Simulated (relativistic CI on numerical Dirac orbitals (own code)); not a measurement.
Radial Dirac CI calculation of At5+: levels, rates and radial parameters.

Command:

```sh
python run_levels.py task.json out
```

Input:

```
atom At  Z=85  charge=5  electrons=80
nucleus A=210  rms_radius_fm=5.5391
hamiltonian dirac-coulomb  breit=on  qed=on  c_scale=1
orbitals kli  potential=per-configuration
slater_scale 0.85
correlation p86
mixing on
configurations
  [Xe] 4f14 5d10 6s2
  [Xe] 4f14 5d10 6s 6p
  [Xe] 4f14 5d10 6p2
  [Xe] 4f14 5d10 6s 6d
  [Xe] 4f14 5d10 6s 6f
  [Xe] 4f14 5d10 6d2
  [Xe] 4f14 5d10 5f2
  [Xe] 4f14 5d10 5f 6s
  [Xe] 4f14 5d10 6s 7s
  [Xe] 4f14 5d10 6p 6d
  [Xe] 4f14 5d9 5f 6s2
  [Xe] 4f14 5d10 5f 6p
  [Xe] 4f14 5d8 6s2 6p2
  [Xe] 4f14 5d10 6s 7p
  [Xe] 4f14 5d9 6s2 6p
  [Xe] 4f14 5d9 6s 6p2
  [Xe] 4f14 5d10 6f2
  [Xe] 4f14 5d10 6s 7d
  [Xe] 4f14 5d10 5g2
  [Xe] 4f14 5d10 6s 8s
  [Xe] 4f14 5d9 5g 6s2
  [Xe] 4f14 5d10 6p 6f
  [Xe] 4f14 5d10 5f 6d
  [Xe] 4f14 5d10 5g 6p
  [Xe] 4f14 5d10 6s 8p
  [Xe] 4f14 5d10 5g 6s
  [Xe] 4f14 5d10 6s 7f
  [Xe] 4f14 5d10 6s 8d
  [Xe] 4f14 5d10 6s 9s
  [Xe] 4f14 5d8 5f2 6s2
  [Xe] 4f14 5d9 6s 6p 6d
  [Xe] 4f14 5d9 5f 6s 6p
  [Xe] 4f14 5d8 6s2 6d2
  [Xe] 4f14 5d9 6s2 7s
  [Xe] 4f14 5d9 6s2 6d
  [Xe] 4f14 5d10 5f 6f
  [Xe] 4f14 5d10 6d 6f
  [Xe] 4f14 5d9 6s2 7p
  [Xe] 4f14 5d10 5f 5g
  [Xe] 4f14 5d9 6s 6p 6f
end
```

Hardware: one thread of Neoverse-V2, on a shared host. Rates were computed among at most 211 levels.

Problem. How large is the problem, and how long does it take?

Solution. 1877 determinants at the lowest M give 1877 levels; 388 SCF iterations in all; about 5.1 s of CPU and 0.18 GiB at the peak.
